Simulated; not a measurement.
The numbers below are computed, except where a source is named.
Q: Neutral americium, [Rn] 5f7 7s2. Level of theory: non-relativistic Kohn-Sham, PBE, spin-polarised, spherical densities, point nucleus (a radial shooting solver on a logarithmic mesh with Libxc functionals). Every spin shell is full or empty, so the densities are truly spherical. Functionals are evaluated on that one density, not self-consistently. Rank these orbital-free kinetic functionals by their error against the exact value of the orbitals, and give that value: Thomas-Fermi, TF + vW, TF + vW/9, LC94, APBEK, Perdew 92, Thakkar, Pearson, LKT, Ernzerhof.

A: Exact: 27694.9 hartree. From best to worst, with 100 (|E| - |E exact|)/|E exact| (equal figures are ties): LC94 +0.04, APBEK +0.06, Ernzerhof -0.45, Perdew 92 -0.63, TF + vW/9 -0.64, Pearson -0.77, Thakkar -0.81, Thomas-Fermi -4.35, LKT +14.93, TF + vW +29.06.

The calculation behind this needed 0.36 s (wall time) on one thread (processor not recorded).
